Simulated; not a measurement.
Cm82+, configuration [Ne] 3s2 3p2. All-electron calculation, Dirac Kohn-Sham, PBE, spin-unpolarised, spherical densities, finite nucleus; open shells fill j = l - 1/2 first; Fermi nuclear charge, rms radius 5.8153 fm. Program: a radial shooting solver on a logarithmic mesh with Libxc functionals.

Normalised radial functions P(r) = r R(r) (large component), r in bohr:

```
   r/bohr * 1s1/2, o 2p3/2, + 3d3/2 (the largest magnitude, 7.17, reaches the edge; | marks zero, & curves that meet)
 0.001106 &                         *
 0.001523 &                              *
 0.002097 +o                                   *
 0.002888 +o                                         *
 0.004009 + o                                              *
 0.005521 +   o                                                *
 0.007604 +     o                                                *
  0.01047 |+        o                                          *
  0.01442 |+             o                             *
  0.01986 |  +                  o           *
  0.02757 |    +               *      o
  0.03796 |        +*                     o
  0.05228 |  *           +              o
    0.072 |*                   + o
  0.09915 *           o          +
   0.1376 *   o               +
   0.1895 *o         +
    0.261 &   +
   0.3595 &+
```

1s1/2: eigenvalue -136464 eV, 0 radial nodes, <r> = 0.0128 bohr, 90 % of the charge inside 0.0238 bohr. 2p3/2: eigenvalue -26583 eV, 0 radial nodes, <r> = 0.0525 bohr, 90 % of the charge inside 0.0852 bohr. 3d3/2 (empty): eigenvalue -11061.3 eV, 0 radial nodes, <r> = 0.115 bohr, 90 % of the charge inside 0.176 bohr.

Time and hardware: the calculation behind this took 0.05 s of wall time on one thread (processor not recorded).
